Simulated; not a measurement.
All-electron atom: the iridium ion Ir4+ in [Xe] 4f14 5d5 (the NIST ground configuration). All-electron calculation, scalar-relativistic Kohn-Sham, LDA (Slater exchange, Perdew-Zunger correlation), spin-polarised, spherical densities, point nucleus; open shells are filled with parallel spins first (spin-orbit coupling, left out, can overturn this in heavy ions). Program: a radial shooting solver on a logarithmic mesh with Libxc functionals.

Normalised radial functions P(r) = r R(r), r in bohr:

r           5s up  4f down
0.002467   0.1398   0.0000
0.003291   0.1640   0.0000
0.004424   0.1871   0.0000
0.005948   0.2038   0.0000
0.007997   0.2062   0.0000
0.01075    0.1842   0.0001
0.01434    0.1282   0.0004
0.01928    0.0279   0.0012
0.02592   -0.1095   0.0035
0.03485   -0.2497   0.0095
0.04686   -0.3222   0.0249
0.0625    -0.2445   0.0601
0.08403    0.0201   0.1379
0.113      0.3489   0.2882
0.1519     0.4476   0.5375
0.2026     0.1067   0.8647
0.2724    -0.4741   1.2024
0.3662    -0.6416   1.3919
0.4923    -0.0408   1.3238
0.6619     0.8378   1.0285
0.8828     1.2153   0.6531
1.187      0.9358   0.3207
1.596      0.4311   0.1173
2.146      0.1150   0.0296
2.885      0.0157   0.0046
3.847      0.0010   0.0004
5.173      0.0000   0.0000
6.954      0.0000   0.0000

5s up: eigenvalue -146.10 eV, 4 radial nodes at r = 0.0206, 0.0825, 0.214, 0.499 bohr, <r> = 0.973 bohr, 90 % of the charge inside 1.39 bohr. 4f down: eigenvalue -109.37 eV, 0 radial nodes, <r> = 0.532 bohr, 90 % of the charge inside 0.862 bohr.

Timing: the run behind this took 0.42 s of wall time on one thread (processor not recorded).
